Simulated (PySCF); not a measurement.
Level of theory: PySCF 2.14.0 with TPSSh-D3(BJ)/def2-TZVP // BP86-D3(BJ)/def2-SVP. Gas-phase values, no solvent. One relaxed conformer stands for a flexible species; it need not be the lowest. 

Reference species: [Mo(OH)6] (neutral, multiplicity 1).

```
Quantity                                                        Value
------------------------------------------------------------  -------
mean distance from the central atom to its bonded neighbours  1.927 Å
HOMO–LUMO gap                                                 3.90 eV
```

Changed species: [Mo(OH)(CH3)5] (5 of 6 OH replaced by CH3; the reference has 0 of 6 OH replaced by CH3).

Task: What does the change do to the mean distance from the central atom to its bonded neighbours and HOMO–LUMO gap?

Result: the mean distance from the central atom to its bonded neighbours rises by 0.195 Å, to 2.122 Å; the HOMO–LUMO gap increases by 0.02 eV, to 3.92 eV.
